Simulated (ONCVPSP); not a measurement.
**Ru: ONCV pseudisation with PBE, scalar-relativistic reference atom.**

Input for ONCVPSP 4.0.1:

```
# ATOM AND REFERENCE CONFIGURATION
# atsym  z   nc   nv     iexc    psfile
  Ru 44.00    8    2        4      upf
#
#   n    l    f
    1    0    2.00
    2    0    2.00
    2    1    6.00
    3    0    2.00
    3    1    6.00
    3    2   10.00
    4    0    2.00
    4    1    6.00
    4    2    6.00
    5    0    2.00
#
# PSEUDOPOTENTIAL AND OPTIMIZATION
# lmax
    2
#
#   l,   rc,      ep,       ncon, nbas, qcut
    0    2.85    0.00    3    6    1.80
    1    2.50    0.03    5   10    2.60
    2    1.70    0.00    3    8    9.00
#
# LOCAL POTENTIAL
# lloc, lpopt,  rc(5),   dvloc0
    4    5    1.65    0.00
#
# VANDERBILT-KLEINMAN-BYLANDER PROJECTORs
# l, nproj, debl
    0    3    1.40
    1    2    2.60
    2    1    0.80
#
# MODEL CORE CHARGE
# icmod, fcfact, rcfact
    3    3.25    1.45
#
# LOG DERIVATIVE ANALYSIS
# epsh1, epsh2, depsh
   -2.00    5.00    0.02
#
# OUTPUT GRID
# rlmax, drl
    6.00    0.01
#
# TEST CONFIGURATIONS
# ncnf
    4
# nvcnf
#   n    l    f
    2
    4    2    7.00
    5    0    1.00
#
    2
    4    2    7.00
    5    0    0.00
#
    2
    4    2    6.00
    5    0    0.00
#
    2
    4    2    7.50
    5    0    0.50
#
```

Command:

```bash
oncvpsp.x < Ru.dat > Ru.out
```

Resulting log (shortened: citation, most of the input echo, consistency checks and plot data are left out):

```
ONCVPSP  (Optimized Norm-Conservinng Vanderbilt PSeudopotential)
scalar-relativistic version 4.0.1

#   n    l    f        energy (Ha)
    1    0    2.00    -8.0631865E+02
    2    0    2.00    -1.1604784E+02
    2    1    6.00    -1.0394534E+02
    3    0    2.00    -2.0544404E+01
    3    1    6.00    -1.6567356E+01
    3    2   10.00    -1.0169686E+01
    4    0    2.00    -2.9291432E+00
    4    1    6.00    -1.8226717E+00
    4    2    6.00    -2.8187328E-01
    5    0    2.00    -1.9065133E-01

Reference configufation results
  iterations    26
  all-electron total energy (Ha)   -4.53069010D+03

Begin loop to  construct optimized pseudo wave functions
and semi-local pseudopoentials for all angular momenta

   Wellstate for l =  0  n =  7
     eigenvalue =   1.2093
     asymptotic potential =   1.7093
     half-point radius =  5.6276

   Wellstate for l =  0  n =  8
     eigenvalue =   2.6093
     asymptotic potential =   3.1093
     half-point radius =  5.1818

Calculating optimized projector #   1

 for l=   0

    Fraction of norm inside rc  0.439975
    Optimizing pswf for qcut=   1.80 a_B^-1,  ecut=   1.62 Ha
    Residual kinetic energy error=  6.70D-03 Ha

    Energy error per electron        Cutoff
         Ha          eV             Ha
         0.01000     0.27211        1.33
         0.00100     0.02721        8.19
         0.00010     0.00272       12.61
         0.00001     0.00027       28.56

Calculating optimized projector #   2

 for l=   0

    Fraction of norm inside rc  0.149976
    Optimizing pswf for qcut=   1.80 a_B^-1,  ecut=   1.62 Ha
    Residual kinetic energy error=  1.14D-01 Ha

    Energy error per electron        Cutoff
         Ha          eV             Ha
         0.01000     0.27211        4.69
         0.00100     0.02721       12.48
         0.00010     0.00272       15.49
         0.00001     0.00027       21.58

Calculating optimized projector #   3

 for l=   0

    Fraction of norm inside rc  0.168501
    Optimizing pswf for qcut=   1.80 a_B^-1,  ecut=   1.62 Ha
    Residual kinetic energy error=  5.46D-01 Ha

    Energy error per electron        Cutoff
         Ha          eV             Ha
         0.01000     0.27211        7.03
         0.00100     0.02721       14.29
         0.00010     0.00272       23.99
         0.00001     0.00027       44.83

WARNING wellstate: moderately localized bound state found for n= 5 l=  1
WARNING scattering state with energy  0.05000000
WARNING will be used for the first projector

   Wellstate for l =  1  n =  5
     eigenvalue =   0.0500
     asymptotic potential =   0.5500
     half-point radius =  4.8533

   Wellstate for l =  1  n =  7
     eigenvalue =   2.6500
     asymptotic potential =   3.1500
     half-point radius =  4.1699

Calculating optimized projector #   1

 for l=   1

    Fraction of norm inside rc  0.230411
    Optimizing pswf for qcut=   2.60 a_B^-1,  ecut=   3.39 Ha
    Residual kinetic energy error=  1.14D-03 Ha

    Energy error per electron        Cutoff
         Ha          eV             Ha
         0.01000     0.27211        1.04
         0.00100     0.02721        5.10
         0.00010     0.00272       47.83
         0.00001     0.00027       55.45

Calculating optimized projector #   2

 for l=   1

    Fraction of norm inside rc  0.165692
    Optimizing pswf for qcut=   2.60 a_B^-1,  ecut=   3.39 Ha
    Residual kinetic energy error=  1.15D-01 Ha

    Energy error per electron        Cutoff
         Ha          eV             Ha
         0.01000     0.27211       38.39
         0.00100     0.02721       64.98
         0.00010     0.00272       71.29
         0.00001     0.00027       84.93

Calculating optimized projector #   1

 for l=   2

    Fraction of norm inside rc  0.634595
    Optimizing pswf for qcut=   8.99 a_B^-1,  ecut=  40.40 Ha
    Residual kinetic energy error=  4.59D-08 Ha

    Energy error per electron        Cutoff
         Ha          eV             Ha
         0.01000     0.27211       18.70
         0.00100     0.02721       24.67
         0.00010     0.00272       29.31
         0.00001     0.00027       33.26

Construct Vanderbilt / Kleinmman-Bylander projectors

B matrix Hermiticity error, ll=   0
   1   2   -5.6972E-05
   1   3    9.0809E-05
   2   3    6.4907E-05

  Orthonormal projector coefficients  8.5645E+00  3.7725E+00  9.6746E-01

B matrix Hermiticity error, ll=   1
   1   2   -1.2414E-04

  Orthonormal projector coefficients  7.3317E+00  1.4793E+00

Model core correction analysis
  based on d2Exc/dn_idn_j

d2excae - all-electron derivatives

   -1.932796D-02   -8.479087D-03
   -8.477503D-03   -2.605996D-02

d2excps - pseudofunction derivatives with no core correction

   -3.392664D-02   -1.057648D-02
   -1.057458D-02   -2.610403D-02

rms 2nd derivative error    7.448495E-03

rmatch, rhocmatch    1.4735    1.8216

Teter function model core charge with specified parameters

d2excps - pseudofunction derivatives with core correction

   -2.399919D-02   -9.129365D-03
   -9.127997D-03   -2.512888D-02

rms 2nd derivative error    2.425556E-03

Pseudoatom total energy  -16.456593

Diagnostic tests using Vanderbilt-Kleinman-Bylander pseudopotentials
  1 or more projectors used as specified by nproj input data

   l    rcore       rmatch      e in        delta e   norm test  slope test

   0   2.8623270   2.9492334  -0.1906513   0.0000353   1.0000631   1.0007694
   0   2.8623270   2.9492334   1.2093487  -0.0000006   1.0001006   1.0001006
   0   2.8623270   2.9492334   2.6093487   0.0002140   1.0001107   1.0001107

   1   2.5093640   2.5855538   0.0500000   0.0000018   1.0000424   1.0000424
   1   2.5093640   2.5855538   2.6500000   0.0000144   0.9996259   0.9996259

   2   1.7009632   1.7526081  -0.2818733  -0.0000052   0.9999990   0.9999990

 Testing for bound ghosts
   n   l    E NL Schr. Eq   E Basis Diag.   E Cutoff

   1   0       -0.190616       -0.189577     22.82

   2   1       -0.050035       -0.027564     78.97

   3   2       -0.281878       -0.279158     89.19

 Testing for highly-localized positive-energy ghosts
       l    <radius>/rc     E Basis Diag.   E Cutoff

       0        0.186002        2.119198     22.82  WARNING - GHOST(+)

       1        0.338334        2.475640     78.97  WARNING - GHOST(+)

Test configuration 0

   n   l     f        eae           eps        diff
   1   0  2.0000 -806.31864601
   2   0  2.0000 -116.04783589
   2   1  6.0000 -103.94534421
   3   0  2.0000  -20.54440446
   3   1  6.0000  -16.56735604
   3   2 10.0000  -10.16968647
   4   0  2.0000   -2.92914319
   4   1  6.0000   -1.82267168
   4   2  6.0000   -0.28187328   -0.28187843   -5.15D-06
   5   0  2.0000   -0.19065133   -0.19061605    3.53D-05

    Total energies and differences
      AE_ref= -4.53069010D+03  AE_tst= -4.53069010D+03  dif=  0.00D+00
      PS_ref= -1.64565933D+01  PS_tst= -1.64565933D+01  dif=  4.97D-14
      PSP excitation error= -4.97D-14

Test configuration 1

   n   l     f        eae           eps        diff
   1   0  2.0000 -806.19226258
   2   0  2.0000 -115.91337527
   2   1  6.0000 -103.81142209
   3   0  2.0000  -20.41224764
   3   1  6.0000  -16.43517702
   3   2 10.0000  -10.03684495
   4   0  2.0000   -2.80659264
   4   1  6.0000   -1.70576332
   4   2  7.0000   -0.19118430   -0.19045704    7.27D-04
   5   0  1.0000   -0.15580714   -0.15601892   -2.12D-04

    Total energies and differences
      AE_ref= -4.53069010D+03  AE_tst= -4.53075259D+03  dif= -6.25D-02
      PS_ref= -1.64565933D+01  PS_tst= -1.65185231D+01  dif= -6.19D-02
      PSP excitation error= -5.61D-04

Test configuration 2

   n   l     f        eae           eps        diff
   1   0  2.0000 -806.46376883
   2   0  2.0000 -116.18083304
   2   1  6.0000 -104.07911963
   3   0  2.0000  -20.68091432
   3   1  6.0000  -16.70382927
   3   2 10.0000  -10.30517050
   4   0  2.0000   -3.07860716
   4   1  6.0000   -1.97905601
   4   2  7.0000   -0.46095259   -0.46079304    1.60D-04

    Total energies and differences
      AE_ref= -4.53069010D+03  AE_tst= -4.53048460D+03  dif=  2.06D-01
      PS_ref= -1.64565933D+01  PS_tst= -1.62499285D+01  dif=  2.07D-01
      PSP excitation error= -1.16D-03

Test configuration 3

   n   l     f        eae           eps        diff
   1   0  2.0000 -806.94069381
   2   0  2.0000 -116.66201928
   2   1  6.0000 -104.56000089
   3   0  2.0000  -21.15985756
   3   1  6.0000  -17.18277160
   3   2 10.0000  -10.78457442
   4   0  2.0000   -3.54654378
   4   1  6.0000   -2.44066224
   4   2  6.0000   -0.88700655   -0.89222221   -5.22D-03

    Total energies and differences
      AE_ref= -4.53069010D+03  AE_tst= -4.52981626D+03  dif=  8.74D-01
      PS_ref= -1.64565933D+01  PS_tst= -1.55795514D+01  dif=  8.77D-01
      PSP excitation error= -3.20D-03

Test configuration 4

   n   l     f        eae           eps        diff
   1   0  2.0000 -806.13803276
   2   0  2.0000 -115.85590669
   2   1  6.0000 -103.75418151
   3   0  2.0000  -20.35536074
   3   1  6.0000  -16.37827937
   3   2 10.0000   -9.97971151
   4   0  2.0000   -2.75259822
   4   1  6.0000   -1.65399299
   4   2  7.5000   -0.15125510   -0.15055874    6.96D-04
   5   0  0.5000   -0.13961658   -0.14008882   -4.72D-04

    Total energies and differences
      AE_ref= -4.53069010D+03  AE_tst= -4.53076425D+03  dif= -7.42D-02
      PS_ref= -1.64565933D+01  PS_tst= -1.65296169D+01  dif= -7.30D-02
      PSP excitation error= -1.13D-03
```

The run took about 5.6 s on one core of a shared server CPU.
